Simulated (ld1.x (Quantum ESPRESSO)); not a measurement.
## actinium (Ac) RRKJ: all-electron and pseudo phase curves

| Quantity | Value |
| --- | --- |
| Element | actinium |
| Generator | ld1.x (Quantum ESPRESSO) 7.5 |
| Type | norm-conserving RRKJ (Kleinman–Bylander form) |
| Functional | revPBE |
| Relativity | fully relativistic |
| Frozen core | [Xe] 4f14 5d10 |
| Valence charge | 11 |
| Reference configuration | 5f0 6s2 6p6 6d1 7s1 7p1 |
| Partial waves | 6s (bound): rc 2.60 bohr; 6p (bound): rc 2.75 bohr; 6d (bound): rc 3.70 bohr; 5f (bound, empty): rc 2.44 bohr |
| Local potential | all-electron potential smoothed inside 3.20 bohr (lloc = -2) |
| Core correction | Bessel-smoothed model core inside 1.15 bohr |
| rho0 | 0.001 |

Open shells are filled in proportion to 2j + 1 (rel_dist='average').

Occupied shells without a wave of their own: 7p, 7s. They enter only through the test configuration that unscreens the potential, and ld1.x also counts them in the model core charge.

The phase is arctan(r·u′/u) with u = r·R(r), unwrapped; energies in Ry, scanned from -5 to 5 Ry. A pole is an energy at which the radial function vanishes at the test radius. The pseudo phase is shifted by a multiple of π to meet the all-electron one at the reference energy, and phase errors are pseudo minus all-electron; the curves can meet again beyond the range given. Levels narrower than the energy grid can be missing from the lists of poles.

| channel | radius (bohr) | reference energy (Ry) | poles, all-electron | poles, pseudo | unbroken range about the reference energy with phases within 0.05 rad | phase error 1 Ry above the reference energy (rad) |
| --- | --- | --- | --- | --- | --- | --- |
| s | 3.98 | -3.06 | -3.04, 0.70 | -3.04, 0.64, 3.03 | below -0.6 | +0.001 |
| p1/2 | 3.98 | -1.93 | -1.91, 1.38 | -1.91, 1.49 | below -0.2 | +0.003 |
| p3/2 | 3.98 | -1.44 | -1.38, 1.83 | -1.38, 1.82 | below 3.1 | +0.003 |
| d3/2 | 3.98 | -0.25 | 0.12, 3.30 | 0.12, 3.32 | below 1.3 | +0.004 |
| d5/2 | 3.98 | -0.22 | 0.19, 3.42 | 0.19, 3.38 | below 4.9 | +0.001 |
| f5/2 | 3.98 | -0.09 | -0.02, 2.17 | -0.02, 2.63 | below 0.5 | +0.386 |
| f7/2 | 3.98 | -0.06 | 0.02, 2.21 | 0.02, 2.67 | below 0.5 | +0.400 |

A Bessel basis up to 400 Ry misses an occupied level by 0.06 Ry, so cutoffs and ghosts were not judged. ld1.x takes every shell without a wave as core, so the model core holds the 7p, 7s electrons as well and exchange and correlation see them twice. This cancels in the reference configuration, but the file is broken for other ones, and its errors say nothing about a proper core correction.

Phases in the s channel:

```tsv
E (Ry)	all-electron	pseudo
-5.00	1.450	1.450
-4.48	1.442	1.442
-3.96	1.431	1.431
-3.44	1.415	1.416
-2.92	-1.723	-1.722
-2.40	-1.757	-1.757
-1.88	-1.795	-1.794
-1.36	-1.865	-1.862
-0.84	-2.061	-2.047
-0.32	-3.510	-3.409
0.20	-4.545	-4.545
0.72	-4.716	-4.734
1.24	-4.811	-4.870
1.76	-4.923	-5.396
2.28	-5.234	-7.613
2.80	-7.047	-7.812
3.32	-7.623	-7.897
3.84	-7.748	-7.988
4.36	-7.807	-8.219
4.88	-7.846	-10.181
```

Timing: the run behind this took 6.3 s of wall time on one thread (processor not recorded).
